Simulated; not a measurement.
Born–Oppenheimer molecular dynamics of AlH$_{9}$N$_{2}$O (13 atoms, charge 0, multiplicity 1). It starts at the highest image of a converged band. Of that band: The top lies less than 8 meV above the higher end, about what the thresholds resolve: that end is a shoulder or a very shallow well. A vibrational analysis at the climbing image gives one clearly imaginary mode, 402i cm⁻¹: a first-order saddle point.

Computed with an electronic-structure code, RKS PBE0-D4/def2-SVP.

```yaml
ensemble: NVE (velocity Verlet)
time_step: 0.5 fs
steps_asked: 200
starting_velocities_drawn_for: 300 K
seed: 4038
```

Frames 0.5 fs apart, positions in Å, forces in eV/Å.

Velocities at 60 fs (Å/ps):

```
Al -0.49 1.39 1.56
N -1.48 -0.93 -2.81
H -4.61 -19.62 3.94
H 1.22 -1.20 2.88
H -8.50 -3.27 -4.65
O 1.01 -2.98 -3.05
H 10.70 20.53 8.19
N 3.98 0.82 0.67
H -0.66 4.83 -1.11
H 1.42 -2.98 -12.87
H -2.68 8.89 -0.33
H -8.12 14.05 19.40
H -26.37 -9.37 20.86
```

```xyz
13
Properties=species:S:1:pos:R:3:forces:R:3 time_fs=60 energy_less_start_eV=0.213 T=151
Al -1.586 -0.438 -0.656 0.05 0.90 0.05
N 0.330 -1.092 -0.773 0.60 0.11 0.45
H -2.084 -0.328 -2.194 0.04 -0.06 0.20
H -2.192 -1.536 0.338 -0.04 0.03 -0.01
H 0.642 1.217 1.139 -0.75 -0.24 -0.40
O -1.093 1.134 0.082 -0.68 0.41 -0.56
H 0.795 -0.507 -0.050 -0.04 -0.01 -0.27
N 1.587 1.124 1.470 1.22 -0.64 0.92
H 0.836 -0.908 -1.643 -0.17 -0.01 0.01
H 0.512 -2.064 -0.510 -0.15 0.05 -0.10
H -1.518 1.996 -0.143 0.53 -1.30 0.30
H 2.288 1.492 0.862 0.20 0.67 -0.77
H 1.950 0.206 1.728 -0.82 0.08 0.18
13
Properties=species:S:1:pos:R:3:forces:R:3 time_fs=60.5 energy_less_start_eV=0.207 T=156
Al -1.586 -0.438 -0.656 0.05 0.82 0.05
N 0.330 -1.092 -0.774 0.78 0.40 0.71
H -2.086 -0.338 -2.192 0.03 -0.04 0.19
H -2.192 -1.536 0.340 -0.03 0.04 -0.01
H 0.637 1.215 1.137 -0.42 -0.22 -0.27
O -1.092 1.132 0.080 -0.74 0.61 -0.58
H 0.800 -0.496 -0.046 -0.23 -0.30 -0.55
N 1.589 1.125 1.470 0.51 -0.82 1.03
H 0.835 -0.906 -1.643 -0.17 -0.01 -0.01
H 0.513 -2.065 -0.517 -0.14 0.06 -0.07
H -1.519 1.998 -0.143 0.60 -1.46 0.34
H 2.284 1.499 0.871 0.47 0.71 -0.94
H 1.935 0.201 1.738 -0.72 0.20 0.11
13
Properties=species:S:1:pos:R:3:forces:R:3 time_fs=61 energy_less_start_eV=0.200 T=161
Al -1.587 -0.437 -0.655 0.05 0.74 0.06
N 0.329 -1.093 -0.775 0.92 0.64 0.91
H -2.088 -0.348 -2.189 0.03 -0.02 0.17
H -2.191 -1.537 0.341 -0.03 0.05 -0.01
H 0.631 1.212 1.133 -0.04 -0.19 -0.14
O -1.092 1.131 0.079 -0.73 0.66 -0.56
H 0.805 -0.487 -0.043 -0.38 -0.54 -0.76
N 1.592 1.125 1.471 -0.15 -0.92 1.03
H 0.834 -0.904 -1.644 -0.17 -0.01 -0.03
H 0.513 -2.067 -0.523 -0.12 0.06 -0.03
H -1.518 1.998 -0.142 0.60 -1.45 0.33
H 2.281 1.509 0.877 0.64 0.68 -1.02
H 1.919 0.197 1.749 -0.60 0.29 0.04
13
Properties=species:S:1:pos:R:3:forces:R:3 time_fs=61.5 energy_less_start_eV=0.190 T=168
Al -1.587 -0.436 -0.654 0.05 0.65 0.07
N 0.329 -1.093 -0.776 1.01 0.83 1.04
H -2.091 -0.358 -2.186 0.02 0.00 0.14
H -2.191 -1.537 0.343 -0.03 0.06 0.00
H 0.625 1.210 1.129 0.31 -0.16 -0.01
O -1.092 1.130 0.077 -0.65 0.55 -0.50
H 0.808 -0.478 -0.043 -0.49 -0.72 -0.90
N 1.594 1.125 1.472 -0.71 -0.91 0.92
H 0.833 -0.901 -1.645 -0.17 -0.01 -0.05
H 0.513 -2.068 -0.530 -0.10 0.06 0.01
H -1.516 1.994 -0.140 0.53 -1.29 0.30
H 2.280 1.520 0.881 0.68 0.58 -0.98
H 1.902 0.194 1.760 -0.46 0.35 -0.02
13
Properties=species:S:1:pos:R:3:forces:R:3 time_fs=62 energy_less_start_eV=0.178 T=176
Al -1.587 -0.435 -0.653 0.05 0.57 0.08
N 0.328 -1.093 -0.777 1.05 0.97 1.09
H -2.093 -0.368 -2.183 0.01 0.02 0.11
H -2.190 -1.537 0.344 -0.02 0.08 0.00
H 0.619 1.206 1.126 0.62 -0.12 0.11
O -1.092 1.129 0.075 -0.50 0.28 -0.42
H 0.811 -0.472 -0.044 -0.54 -0.84 -0.97
N 1.596 1.125 1.472 -1.10 -0.79 0.70
H 0.831 -0.899 -1.645 -0.17 0.00 -0.08
H 0.512 -2.069 -0.537 -0.09 0.05 0.05
H -1.512 1.987 -0.137 0.38 -0.98 0.22
H 2.280 1.533 0.883 0.59 0.40 -0.83
H 1.884 0.191 1.771 -0.30 0.37 -0.07
13
Properties=species:S:1:pos:R:3:forces:R:3 time_fs=62.5 energy_less_start_eV=0.167 T=184
Al -1.587 -0.434 -0.653 0.05 0.49 0.10
N 0.328 -1.093 -0.778 1.05 1.04 1.07
H -2.095 -0.378 -2.179 0.00 0.04 0.08
H -2.190 -1.537 0.345 -0.02 0.09 0.00
H 0.615 1.203 1.122 0.86 -0.07 0.19
O -1.092 1.127 0.073 -0.28 -0.12 -0.30
H 0.813 -0.467 -0.048 -0.55 -0.90 -0.95
N 1.598 1.125 1.474 -1.32 -0.57 0.41
H 0.829 -0.897 -1.646 -0.17 0.00 -0.11
H 0.512 -2.070 -0.544 -0.07 0.04 0.09
H -1.508 1.977 -0.134 0.17 -0.53 0.12
H 2.282 1.546 0.883 0.41 0.16 -0.59
H 1.865 0.189 1.782 -0.13 0.36 -0.11
13
Properties=species:S:1:pos:R:3:forces:R:3 time_fs=63 energy_less_start_eV=0.162 T=187
Al -1.587 -0.433 -0.652 0.05 0.41 0.12
N 0.328 -1.093 -0.778 0.99 1.04 0.98
H -2.097 -0.388 -2.175 0.00 0.05 0.05
H -2.190 -1.537 0.347 -0.02 0.09 0.00
H 0.613 1.199 1.119 1.01 -0.02 0.25
O -1.092 1.126 0.071 -0.02 -0.63 -0.17
H 0.813 -0.465 -0.054 -0.52 -0.90 -0.87
N 1.599 1.124 1.475 -1.41 -0.29 0.09
H 0.826 -0.894 -1.648 -0.17 -0.01 -0.13
H 0.511 -2.071 -0.550 -0.05 0.03 0.12
H -1.503 1.966 -0.131 -0.09 0.02 0.00
H 2.285 1.560 0.881 0.17 -0.13 -0.31
H 1.845 0.189 1.793 0.05 0.31 -0.14
13
Properties=species:S:1:pos:R:3:forces:R:3 time_fs=63.5 energy_less_start_eV=0.168 T=183
Al -1.588 -0.432 -0.651 0.05 0.33 0.14
N 0.329 -1.092 -0.779 0.90 0.98 0.81
H -2.099 -0.398 -2.171 -0.01 0.07 0.02
H -2.190 -1.537 0.348 -0.01 0.10 0.00
H 0.614 1.195 1.117 1.07 0.04 0.28
O -1.092 1.125 0.069 0.26 -1.16 -0.04
H 0.811 -0.465 -0.062 -0.43 -0.83 -0.71
N 1.601 1.124 1.476 -1.39 0.01 -0.21
H 0.823 -0.892 -1.649 -0.17 -0.01 -0.15
H 0.510 -2.071 -0.556 -0.04 0.03 0.15
H -1.499 1.956 -0.128 -0.36 0.60 -0.13
H 2.288 1.574 0.879 -0.09 -0.42 -0.01
H 1.826 0.188 1.803 0.22 0.25 -0.15
13
Properties=species:S:1:pos:R:3:forces:R:3 time_fs=64 energy_less_start_eV=0.182 T=173
Al -1.588 -0.431 -0.650 0.04 0.26 0.16
N 0.329 -1.092 -0.779 0.76 0.85 0.57
H -2.101 -0.407 -2.167 -0.02 0.08 -0.01
H -2.189 -1.536 0.349 -0.01 0.10 0.00
H 0.617 1.191 1.115 1.04 0.11 0.27
O -1.091 1.123 0.067 0.51 -1.64 0.08
H 0.809 -0.467 -0.072 -0.30 -0.70 -0.49
N 1.602 1.124 1.477 -1.28 0.30 -0.46
H 0.820 -0.890 -1.651 -0.18 -0.02 -0.16
H 0.509 -2.072 -0.562 -0.03 0.03 0.18
H -1.495 1.946 -0.125 -0.61 1.13 -0.24
H 2.292 1.586 0.876 -0.31 -0.69 0.25
H 1.807 0.189 1.813 0.38 0.17 -0.16
13
Properties=species:S:1:pos:R:3:forces:R:3 time_fs=64.5 energy_less_start_eV=0.200 T=160
Al -1.588 -0.430 -0.649 0.03 0.19 0.18
N 0.330 -1.091 -0.779 0.59 0.66 0.27
H -2.103 -0.417 -2.163 -0.03 0.10 -0.05
H -2.189 -1.535 0.351 -0.01 0.11 0.01
H 0.622 1.188 1.114 0.92 0.17 0.23
O -1.091 1.122 0.065 0.68 -1.94 0.16
H 0.806 -0.470 -0.083 -0.12 -0.50 -0.20
N 1.603 1.123 1.478 -1.13 0.55 -0.64
H 0.816 -0.887 -1.653 -0.18 -0.02 -0.17
H 0.508 -2.072 -0.567 -0.02 0.04 0.20
H -1.493 1.940 -0.122 -0.78 1.48 -0.31
H 2.294 1.597 0.875 -0.48 -0.93 0.47
H 1.789 0.190 1.822 0.52 0.10 -0.16
13
Properties=species:S:1:pos:R:3:forces:R:3 time_fs=65 energy_less_start_eV=0.216 T=149
Al -1.588 -0.429 -0.648 0.02 0.12 0.19
N 0.331 -1.090 -0.779 0.38 0.40 -0.08
H -2.105 -0.426 -2.160 -0.03 0.11 -0.08
H -2.189 -1.534 0.352 0.00 0.11 0.01
H 0.630 1.185 1.113 0.71 0.24 0.16
O -1.091 1.120 0.064 0.73 -1.99 0.18
H 0.803 -0.475 -0.095 0.09 -0.26 0.14
N 1.603 1.123 1.479 -0.93 0.72 -0.72
H 0.812 -0.885 -1.656 -0.19 -0.03 -0.17
H 0.507 -2.073 -0.572 -0.01 0.05 0.21
H -1.493 1.937 -0.121 -0.82 1.59 -0.33
H 2.295 1.606 0.874 -0.58 -1.10 0.63
H 1.772 0.191 1.831 0.65 0.04 -0.15
13
Properties=species:S:1:pos:R:3:forces:R:3 time_fs=65.5 energy_less_start_eV=0.228 T=141
Al -1.589 -0.427 -0.647 0.00 0.04 0.19
N 0.331 -1.089 -0.779 0.14 0.12 -0.46
H -2.107 -0.435 -2.156 -0.04 0.12 -0.11
H -2.189 -1.532 0.354 0.00 0.11 0.02
H 0.639 1.183 1.113 0.42 0.30 0.07
O -1.091 1.118 0.062 0.66 -1.75 0.15
H 0.800 -0.480 -0.106 0.33 0.02 0.50
N 1.604 1.123 1.480 -0.72 0.81 -0.69
H 0.807 -0.883 -1.659 -0.20 -0.05 -0.16
H 0.506 -2.073 -0.576 0.00 0.06 0.22
H -1.494 1.937 -0.120 -0.74 1.41 -0.28
H 2.295 1.612 0.875 -0.61 -1.20 0.71
H 1.757 0.192 1.840 0.76 0.01 -0.15
```

Of the whole run (100 fs, mean temperature of the second half 154 K): The conserved energy stayed within 0.22 meV per atom of its start (net change 0.08 meV per atom), so the integration is sound. A run of 0.1 ps of so small a system gives no equilibrium averages. The orbitals stay closed-shell, which can raise the energy where a bond breaks towards radicals; this wasn't checked here.

Run time: 4.6 min on 2 threads of Intel(R) Xeon(R) 6975P-C (Granite Rapids) (shared host), peak memory 0.23 GiB.
